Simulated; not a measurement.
The numbers below are computed, except where a source is named.
Th LXIV, 27 electrons, occupied as [Ar] 3d9 (the NIST ground configuration). Level of theory: scalar-relativistic Kohn-Sham, PBE, spin-unpolarised, spherical densities, point nucleus (a radial shooting solver on a logarithmic mesh with Libxc functionals).

Radial electron density D(r) = 4 pi r^2 rho(r):

```
   r/bohr * D(r) (the largest magnitude, 168, reaches the edge; | marks zero)
 0.001816 |             *
 0.002254 |                *
 0.002797 |                     *
 0.003472 |                          *
 0.004309 |                               *
 0.005348 |                                   *
 0.006637 |                                       *
 0.008237 |                                         *
  0.01022 |                                         *
  0.01269 |                                       *
  0.01575 |                                    *
  0.01954 |                                    *
  0.02426 |                                       *
   0.0301 |                                              *
  0.03736 |                                                     *
  0.04637 |                                                      *
  0.05755 |                                                *
  0.07142 |                                        *
  0.08864 |                                      *
     0.11 |                                           *
   0.1365 |                                           *
   0.1695 |                                *
   0.2103 |               *
    0.261 |    *
    0.324 |*
   0.4021 *
    0.499 *
```

D(r) has 3 maxima, at r = 0.00892, 0.0435, 0.124 bohr, and minima at 0.0183, 0.0831 bohr, inside which lie 1.88, 11.08 electrons.

Cost: the run behind this took 0.09 s (wall time) on one thread (processor not recorded).
